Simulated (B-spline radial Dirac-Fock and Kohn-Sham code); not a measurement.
**Bk⁴⁺ 6p1/2: cross section and angular parameters**

System: Bk⁴⁺ in the configuration 1s2 2s2 2p6 3s2 3p6 3d10 4s2 4p6 4d10 4f14 5s2 5p6 5d10 5f7 6s2 6p6; threshold 81.60 eV (orbital energy of the model). Method: Dirac-Hartree-Slater photoionisation with a Latter tail; cross sections with all multipoles, angular parameters from the dipole term and its interference with E2. Computed with an atomic code on a B-spline grid.

For linearly polarised light dσ/dΩ = σ/(4π) [1 + β P₂(cos θ) + (δ + γ cos²θ) sin θ cos φ], with θ from the polarisation vector and φ the angle between the beam and the projection of the electron momentum on the plane normal to the polarisation.

| hν (eV) | σ (kb) | β | γ | δ |
| --- | --- | --- | --- | --- |
| 117 | 315 | 1.643 | 0.329 | -0.010 |
| 149 | 152 | 1.316 | 0.358 | -0.005 |
| 150 | 149 | 1.306 | 0.359 | -0.005 |
| 235 | 40.2 | 0.563 | 0.203 | 0.021 |
| 286 | 24.4 | 0.292 | 0.101 | 0.035 |
| 347 | 15.7 | 0.082 | 0.027 | 0.046 |
| 400 | 11.7 | 0.001 | 0.006 | 0.052 |
| 439 | 9.82 | -0.001 | 0.018 | 0.054 |
| 467 | 8.81 | 0.020 | 0.038 | 0.053 |
| 598 | 5.94 | 0.238 | 0.201 | 0.043 |
| 771 | 4.25 | 0.568 | 0.416 | 0.025 |
| 800 | 4.06 | 0.618 | 0.445 | 0.022 |
| 1000 | 3.15 | 0.911 | 0.592 | 0.007 |
| 1040 | 3.01 | 0.958 | 0.611 | 0.004 |
| 1560 | 1.90 | 1.347 | 0.658 | -0.012 |
| 3760 | 0.597 | 1.698 | 0.188 | -0.016 |
| 4330 | 0.484 | 1.715 | 0.113 | -0.015 |
| 5414.7 | ? | ? | ? | ? |
| 6000 | 0.290 | 1.728 | 0.011 | -0.014 |
| 6730 | 0.239 | 1.726 | 0.006 | -0.014 |
| 7160 | 0.215 | 1.724 | 0.011 | -0.014 |
| 8220 | 0.169 | 1.715 | 0.043 | -0.014 |
| 8790 | 0.150 | 1.710 | 0.070 | -0.013 |
| 9560 | 0.128 | 1.702 | 0.112 | -0.013 |
| 12000 | 0.0835 | 1.674 | 0.281 | -0.010 |
| 12400 | 0.0784 | 1.670 | 0.312 | -0.010 |
| 12600 | 0.0759 | 1.667 | 0.328 | -0.010 |

Task: Give the values at Cr Kα (5414.7 eV).

Result: σ = 0.342 kb, β = 1.727, γ = 0.030, δ = -0.015.
